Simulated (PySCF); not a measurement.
## Structure from 2D NMR

Compound of formula C$_{5}$H$_{7}$F$_{2}$NOSi. Correlations simulated from computed shifts and the bond graph:

HSQC (one-bond C–H):
```
  δH     δC
6.09  110.1
4.50   81.4
4.36   66.0
4.34   66.0
1.62   16.7
1.43   16.7
```

COSY cross peaks (H two or three bonds apart, from the bond graph; peaks can be absent where the dihedral angle is near 90°):
```
  δH    δH
6.09  1.62
6.09  1.43
4.70  4.50
4.70  1.62
4.70  1.43
4.50  4.36
4.50  4.34
4.36  4.34
1.62  1.43
```

HMBC (two and three bonds, from the bond graph):
```
  δH                              δC
6.09                      66.0, 16.7
4.70  110.1, 109.2, 81.4, 66.0, 16.7
4.50               109.2, 66.0, 16.7
4.36                     110.1, 81.4
4.34                     110.1, 81.4
1.62              110.1, 109.2, 81.4
1.43              110.1, 109.2, 81.4
```

Carbons without hydrogens: δ 109.2.

Theory: geometry: PBE0-D3(BJ)/def2-SVP, NMR shieldings at KT2/pcSseg-1/GIAO, in PySCF (no solvent model, non-relativistic, one conformer).

Shifts are taken against calculated references (same method and geometry level): ¹H and ¹³C against TMS.

Exchangeable hydrogens are left out of these lists.

Task: Which molecule is this?

Result: `N#C[Si@@H]1C[C@@H](F)OC[C@@H]1F`.

Atoms are numbered as in `[N:1]#[C:2][Si@@H:3]1[CH2:4][C@@H:5]([F:6])[O:7][CH2:8][C@@H:9]1[F:10]` (H(Xn): hydrogen on atom n). Ha(C4), Ha(C8) are cis to C2 on the ring; Hb(C4), Hb(C8) are trans to C2 on the ring.

δC 110.1 is C5, an sp3 CH bonded to F and O (δH 6.09). δC 109.2 is C2, a nitrile carbon. δC 81.4 is C9, an sp3 CH bonded to F and Si (δH 4.50). δC 66.0 is C8, an sp3 CH2 bonded to O (δH 4.34, 4.36). δC 16.7 is C4, an sp3 CH2 bonded to Si (δH 1.43, 1.62). HMBC from δH 4.70 reaches the proton-free carbon C2. HMBC from δH 4.50 reaches the proton-free carbon C2. HMBC from δH 1.62 reaches the proton-free carbon C2. HMBC from δH 1.43 reaches the proton-free carbon C2. COSY links 6.09–1.62, 6.09–1.43, 4.70–4.50, 4.70–1.62, 4.70–1.43, 4.50–4.36.

The data come from this structure; uniqueness wasn't tested.

Shifts are as computed. Against solution values, carbons near 30 ppm lie about +2 ppm off and those near 130 ppm about -5 ppm. Of 1211 compounds with measured shifts, 218 miss one by over three times the rms of a fit or turn the order of signals round; such compounds aren't used in these exercises.

The KT2/pcSseg-1 NMR shielding run behind this (17 atoms in its input) took 36 s of wall time on one thread of Intel Xeon 6975P-C, with a peak memory of 0.79 GiB. The host was shared with other jobs.
